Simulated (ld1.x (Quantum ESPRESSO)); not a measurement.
# Pseudopotential generation for Cr: TM, LDA (PZ), scalar-relativistic.

ld1.x (Quantum ESPRESSO) 7.5 was run on this input:

```
&input
   title='Cr', zed=24., rel=1, dft='PZ', iswitch=3,
   config='[Ar] 3d5 4s0 4p0 4f-2',
   nld=4, rlderiv=1.65, eminld=-8.0, emaxld=5.0, deld=0.04
 /
 &inputp
   pseudotype=2, tm=.true., lloc=1,
   nlcc=.true., new_core_ps=.true.,
   file_pseudopw='Cr.UPF', file_wfcaegen='ae.wfc', file_wfcncgen='nc.wfc', file_beta='beta', file_chi='chi'
 /
4
3S  1  0   2.00   0.00  0.90  0.90  0.0
3D  3  2   5.00   0.00  0.95  0.95  0.0
4F  4  3  -2.00   0.05  1.20  1.20  0.0
3P  2  1   6.00   0.00  1.50  1.50  0.0
 &test
   configts(1)='3s2 3p6 3d5 4s0 4p0'
 /
```

Command:

```bash
ld1.x < Cr.in > Cr.out
```

The program printed (shortened: banner, matrices, multipoles, cross overlaps and the repeated all-electron block are left out):

```
Program LD1 v.7.5
     --------------------------- All-electron run ----------------------------

     Cr
     scalar relativistic calculation

     atomic number is 24.00
     dft =PZ   lsd =0 sic =0 latt =0  beta=0.20 tr2=1.0E-14
     Exchange-correlation= PZ
                           (   1   1   0   0   0   0   0)
     mesh =1183 r(mesh) =  99.18097 a.u. xmin = -7.00 dx = 0.01250
     1 Ry =  13.60569312 eV, c = 137.03599908

     n l     nl                  e(Ry)          e(Ha)          e(eV)
     1 0     1S 1( 2.00)      -431.7200      -215.8600     -5873.8504
     2 0     2S 1( 2.00)       -49.4155       -24.7078      -672.3327
     2 1     2P 1( 6.00)       -41.6876       -20.8438      -567.1885
     3 0     3S 1( 2.00)        -5.9265        -2.9633       -80.6348
     3 1     3P 1( 6.00)        -3.8556        -1.9278       -52.4585
     3 2     3D 1( 5.00)        -0.7469        -0.3735       -10.1625
     4 0     4S 1( 0.00)        -0.7488        -0.3744       -10.1879
     4 1     4P 1( 0.00)        -0.4485        -0.2243        -6.1023

     final scf error:  8.2E-15 reached in  32 iterations

     Etot =   -2096.430209 Ry,   -1048.215105 Ha,  -28523.386080 eV

     Ekin =    2116.600553 Ry,    1058.300276 Ha,   28797.817584 eV
     Encl =   -4995.587898 Ry,   -2497.793949 Ha,  -67968.435913 eV
     Eh   =     875.328263 Ry,     437.664132 Ha,   11909.447732 eV
     Exc  =     -92.771127 Ry,     -46.385563 Ha,   -1262.215483 eV

     normalization and overlap integrals

     s(1S/1S) =  1.000000  <r> =   0.0637  <r2> =    0.0055  r(max) =   0.0417
     s(2S/2S) =  1.000000  <r> =   0.2939  <r2> =    0.1020  r(max) =   0.2428
     s(2P/2P) =  1.000000  <r> =   0.2602  <r2> =    0.0834  r(max) =   0.1988
     s(3S/3S) =  1.000000  <r> =   0.9050  <r2> =    0.9475  r(max) =   0.7764
     s(3P/3P) =  1.000000  <r> =   0.9691  <r2> =    1.1119  r(max) =   0.7961
     s(3D/3D) =  1.000000  <r> =   1.4127  <r2> =    2.7125  r(max) =   0.8369
     s(4S/4S) =  1.000000  <r> =   3.0226  <r2> =   10.4443  r(max) =   2.5458
     s(4P/4P) =  1.000000  <r> =   3.8322  <r2> =   16.9118  r(max) =   3.1882

     ------------------------ End of All-electron run ------------------------

     --------------------- Generating NC pseudopotential ---------------------

      Generating local pot.: lloc=1, matching radius rcloc =   1.5000

      Computing core charge for nlcc:

       r > 0.45 : true rho core
      Core charge pseudized with two Bessel functions
      Integrated core pseudo-charge :   6.72

      Wfc   3S  rcut= 0.902  Using Troullier-Martins method

      Wfc   3D  rcut= 0.948  Using Troullier-Martins method

      Wfc   4F  rcut= 1.188  Using Troullier-Martins method

     ------------------- End of pseudopotential generation -------------------

     Computing logarithmic derivative in   1.65403
     Computing logarithmic derivative in   1.65403
     Computing the partial wave expansion
     R is outside the sphere for l=    0 j= 0.00
       no projector for channel:   1
     R is outside the sphere for l=    2 j= 0.00
     R is outside the sphere for l=    3 j= 0.00

     ---------------------- Testing the pseudopotential ----------------------

     Cr
     scalar relativistic calculation

     atomic number is 24.00   valence charge is 14.00
     dft =PZ   lsd =0 sic =0 latt =0  beta=0.20 tr2=1.0E-14
     mesh =1183 r(mesh) =  99.18097 xmin = -7.00 dx = 0.01250

     n l     nl             e AE (Ry)        e PS (Ry)    De AE-PS (Ry)
     1 0     3S   1( 2.00)       -5.92655       -5.92667        0.00012
     2 1     3P   1( 6.00)       -3.85563       -3.85563        0.00001
     3 2     3D   1( 5.00)       -0.74693       -0.74688       -0.00005
     2 0     4S   1( 0.00)       -0.74880       -0.75454        0.00574  !
     3 1     4P   1( 0.00)       -0.44851       -0.44991        0.00141

     eps = 4.4E-16  iter = 12

     Etot =   -2096.430209 Ry,   -1048.215105 Ha,  -28523.386080 eV
     Etotps =  -201.703224 Ry,    -100.851612 Ha,   -2744.312168 eV

     Ekin =      88.918830 Ry,      44.459415 Ha,    1209.802313 eV
     Encl =    -369.804511 Ry,    -184.902255 Ha,   -5031.446686 eV
     Ehrt =     139.668071 Ry,      69.834035 Ha,    1900.280908 eV
     Ecxc =     -50.140577 Ry,     -25.070289 Ha,    -682.197308 eV
     (Ecc =     -28.611296 Ry,     -14.305648 Ha,    -389.276513 eV)
     Epseu=     -10.345037 Ry,      -5.172518 Ha,    -140.751395 eV

     ---------------------- End of pseudopotential test ----------------------
```

Generation and configuration tests took about 2.9 s on one core of a shared server CPU.

Transferability test of the new file with ld1.x, input:

```
&input
   title='Cr', zed=24., rel=1, dft='PZ', iswitch=2,
   config='[Ar] 3d5 4s0 4p0 4f-2'
 /
 &test
   file_pseudo='Cr.UPF', nconf=10,
   configts(1)='3s2 3p6 3d5 4s0 4p0',
   configts(2)='3s2 3p6 3d5 4s1 4p0',
   configts(3)='3s2 3p6 3d4 4s0 4p0',
   configts(4)='3s2 3p6 3d3 4s0 4p0',
   configts(5)='3s2 3p6 3d5 4s0.5 4p0',
   configts(6)='3s2 3p6 3d4 4s2 4p0',
   configts(7)='3s2 3p5 3d5 4s1 4p0',
   configts(8)='3s2 3p6 3d5.5 4s0.5 4p0',
   configts(9)='3s2 3p6 3d5 4s0 4p0', lsdts(9)=1,
   configts(10)='3s2 3p6 3d5 4s1 4p0', lsdts(10)=1
 /
```

```bash
ld1.x < Cr.test.in > Cr.test.out
```

Pseudopotential blocks of its output, shortened (energy terms left out):

```
     ---------------------- Testing the pseudopotential ----------------------

     n l     nl             e AE (Ry)        e PS (Ry)    De AE-PS (Ry)
     1 0     3S   1( 2.00)       -5.92655       -5.92667        0.00012
     2 1     3P   1( 6.00)       -3.85563       -3.85563        0.00001
     3 2     3D   1( 5.00)       -0.74693       -0.74688       -0.00005
     2 0     4S   1( 0.00)       -0.74880       -0.75454        0.00574  !
     3 1     4P   1( 0.00)       -0.44851       -0.44991        0.00141

     eps = 4.2E-16  iter = 12

     Etot =   -2096.430209 Ry,   -1048.215105 Ha,  -28523.386080 eV
     Etotps =  -201.703224 Ry,    -100.851612 Ha,   -2744.312168 eV

     ---------------------- End of pseudopotential test ----------------------

          ---------------------- Testing the pseudopotential ----------------------

     n l     nl             e AE (Ry)        e PS (Ry)    De AE-PS (Ry)
     1 0     3S   1( 2.00)       -5.40654       -5.40444       -0.00210
     2 1     3P   1( 6.00)       -3.33304       -3.33100       -0.00205
     3 2     3D   1( 5.00)       -0.23010       -0.22778       -0.00233
     2 0     4S   1( 1.00)       -0.30859       -0.31161        0.00302
     3 1     4P   1( 0.00)       -0.07955       -0.07930       -0.00025

     eps = 5.3E-15  iter = 12

     Etot =   -2096.955018 Ry,   -1048.477509 Ha,  -28530.526465 eV
     Etotps =  -202.232358 Ry,    -101.116179 Ha,   -2751.511397 eV
     dEtot_ae =      -0.524809 Ry
     dEtot_ps =      -0.529134 Ry,   Delta E=       0.004325 Ry

     ---------------------- End of pseudopotential test ----------------------

          ---------------------- Testing the pseudopotential ----------------------

     n l     nl             e AE (Ry)        e PS (Ry)    De AE-PS (Ry)
     1 0     3S   1( 2.00)       -6.96656       -6.96687        0.00031
     2 1     3P   1( 6.00)       -4.88315       -4.88364        0.00049
     3 2     3D   1( 4.00)       -1.70088       -1.70041       -0.00048
     2 0     4S   1( 0.00)       -1.37919       -1.38904        0.00985  !
     3 1     4P   1( 0.00)       -0.98866       -0.99211        0.00344

     eps = 1.4E-15  iter = 11

     Etot =   -2095.229013 Ry,   -1047.614506 Ha,  -28507.042973 eV
     Etotps =  -200.502244 Ry,    -100.251122 Ha,   -2727.972008 eV
     dEtot_ae =       1.201196 Ry
     dEtot_ps =       1.200980 Ry,   Delta E=       0.000217 Ry

     ---------------------- End of pseudopotential test ----------------------

          ---------------------- Testing the pseudopotential ----------------------

     n l     nl             e AE (Ry)        e PS (Ry)    De AE-PS (Ry)
     1 0     3S   1( 2.00)       -8.25534       -8.25507       -0.00027
     2 1     3P   1( 6.00)       -6.15181       -6.15251        0.00070
     3 2     3D   1( 3.00)       -2.89523       -2.89304       -0.00218
     2 0     4S   1( 0.00)       -2.12846       -2.14483        0.01637  !
     3 1     4P   1( 0.00)       -1.65555       -1.66269        0.00714  !

     eps = 2.4E-15  iter = 10

     Etot =   -2092.948657 Ry,   -1046.474329 Ha,  -28476.017156 eV
     Etotps =  -198.223059 Ry,     -99.111530 Ha,   -2696.962113 eV
     dEtot_ae =       3.481552 Ry
     dEtot_ps =       3.480165 Ry,   Delta E=       0.001387 Ry

     ---------------------- End of pseudopotential test ----------------------

          ---------------------- Testing the pseudopotential ----------------------

     n l     nl             e AE (Ry)        e PS (Ry)    De AE-PS (Ry)
     1 0     3S   1( 2.00)       -5.65280       -5.65161       -0.00120
     2 1     3P   1( 6.00)       -3.58061       -3.57939       -0.00122
     3 2     3D   1( 5.00)       -0.47606       -0.47469       -0.00137
     2 0     4S   1( 0.50)       -0.52289       -0.52710        0.00421
     3 1     4P   1( 0.00)       -0.25722       -0.25761        0.00039

     eps = 2.3E-16  iter = 12

     Etot =   -2096.747878 Ry,   -1048.373939 Ha,  -28527.708181 eV
     Etotps =  -202.023394 Ry,    -101.011697 Ha,   -2748.668298 eV
     dEtot_ae =      -0.317669 Ry
     dEtot_ps =      -0.320170 Ry,   Delta E=       0.002501 Ry

     ---------------------- End of pseudopotential test ----------------------

          ---------------------- Testing the pseudopotential ----------------------

     n l     nl             e AE (Ry)        e PS (Ry)    De AE-PS (Ry)
     1 0     3S   1( 2.00)       -5.69771       -5.69095       -0.00676  !
     2 1     3P   1( 6.00)       -3.61405       -3.60780       -0.00625  !
     3 2     3D   1( 4.00)       -0.45724       -0.45003       -0.00721  !
     2 0     4S   1( 2.00)       -0.37333       -0.37589        0.00257
     3 1     4P   1( 0.00)       -0.11076       -0.10973       -0.00104

     eps = 3.9E-15  iter = 12

     Etot =   -2096.959256 Ry,   -1048.479628 Ha,  -28530.584135 eV
     Etotps =  -202.243967 Ry,    -101.121984 Ha,   -2751.669353 eV
     dEtot_ae =      -0.529047 Ry
     dEtot_ps =      -0.540743 Ry,   Delta E=       0.011696 Ry

     ---------------------- End of pseudopotential test ----------------------

          ---------------------- Testing the pseudopotential ----------------------

     n l     nl             e AE (Ry)        e PS (Ry)    De AE-PS (Ry)
     1 0     3S   1( 2.00)       -6.37931       -6.37198       -0.00733  !
     2 1     3P   1( 5.00)       -4.29264       -4.28460       -0.00803  !
     3 2     3D   1( 5.00)       -1.10394       -1.10042       -0.00352
     2 0     4S   1( 1.00)       -0.87030       -0.87572        0.00541  !
     3 1     4P   1( 0.00)       -0.53671       -0.53691        0.00020

     eps = 6.3E-15  iter = 11

     Etot =   -2093.172110 Ry,   -1046.586055 Ha,  -28479.057385 eV
     Etotps =  -198.453505 Ry,     -99.226753 Ha,   -2700.097492 eV
     dEtot_ae =       3.258099 Ry
     dEtot_ps =       3.249719 Ry,   Delta E=       0.008380 Ry

     ---------------------- End of pseudopotential test ----------------------

          ---------------------- Testing the pseudopotential ----------------------

     n l     nl             e AE (Ry)        e PS (Ry)    De AE-PS (Ry)
     1 0     3S   1( 2.00)       -5.30836       -5.30764       -0.00072
     2 1     3P   1( 6.00)       -3.23824       -3.23746       -0.00078
     3 2     3D   1( 5.50)       -0.15752       -0.15668       -0.00085
     2 0     4S   1( 0.50)       -0.28707       -0.29041        0.00334
     3 1     4P   1( 0.00)       -0.07073       -0.07091        0.00019

     eps = 5.8E-15  iter = 18

     Etot =   -2096.902287 Ry,   -1048.451143 Ha,  -28529.809022 eV
     Etotps =  -202.177231 Ry,    -101.088615 Ha,   -2750.761356 eV
     dEtot_ae =      -0.472078 Ry
     dEtot_ps =      -0.474007 Ry,   Delta E=       0.001929 Ry

     ---------------------- End of pseudopotential test ----------------------

          ---------------------- Testing the pseudopotential ----------------------

     n l     nl             e AE (Ry)        e PS (Ry)    De AE-PS (Ry)
     1 0     3S   1( 1.00)       -6.00051       -6.00541        0.00490
     2 1     3P   1( 3.00)       -3.92903       -3.93297        0.00394
     3 2     3D   1( 5.00)       -0.81508       -0.81522        0.00015
     2 0     4S   1( 0.00)       -0.78081       -0.78689        0.00608  !
     3 1     4P   1( 0.00)       -0.46685       -0.46842        0.00156
     1 0     3S   2( 1.00)       -5.69465       -5.68536       -0.00929  !
     2 1     3P   2( 3.00)       -3.62875       -3.62042       -0.00833  !
     3 2     3D   2( 0.00)       -0.54911       -0.54631       -0.00280
     2 0     4S   2( 0.00)       -0.64422       -0.64848        0.00425
     3 1     4P   2( 0.00)       -0.37645       -0.37711        0.00066

     eps = 6.1E-15  iter = 11

     Etot =   -2096.757680 Ry,   -1048.378840 Ha,  -28527.841550 eV
     Etotps =  -202.034688 Ry,    -101.017344 Ha,   -2748.821965 eV
     dEtot_ae =      -0.327471 Ry
     dEtot_ps =      -0.331464 Ry,   Delta E=       0.003993 Ry

     ---------------------- End of pseudopotential test ----------------------

          ---------------------- Testing the pseudopotential ----------------------

     n l     nl             e AE (Ry)        e PS (Ry)    De AE-PS (Ry)
     1 0     3S   1( 1.00)       -5.46263       -5.46471        0.00209
     2 1     3P   1( 3.00)       -3.38889       -3.39028        0.00139
     3 2     3D   1( 5.00)       -0.28428       -0.28186       -0.00242
     2 0     4S   1( 1.00)       -0.34128       -0.34446        0.00319
     3 1     4P   1( 0.00)       -0.09581       -0.09554       -0.00027
     1 0     3S   2( 1.00)       -5.16336       -5.15182       -0.01154  !
     2 1     3P   2( 3.00)       -3.09374       -3.08326       -0.01048  !
     3 2     3D   2( 0.00)       -0.01737       -0.01249       -0.00488
     2 0     4S   2( 0.00)       -0.17615       -0.17775        0.00160
     3 1     4P   2( 0.00)       -0.01194       -0.01159       -0.00035

     eps = 3.7E-16  iter = 16

     Etot =   -2097.316373 Ry,   -1048.658186 Ha,  -28535.442951 eV
     Etotps =  -202.597954 Ry,    -101.298977 Ha,   -2756.485595 eV
     dEtot_ae =      -0.886164 Ry
     dEtot_ps =      -0.894730 Ry,   Delta E=       0.008567 Ry

     ---------------------- End of pseudopotential test ----------------------
```
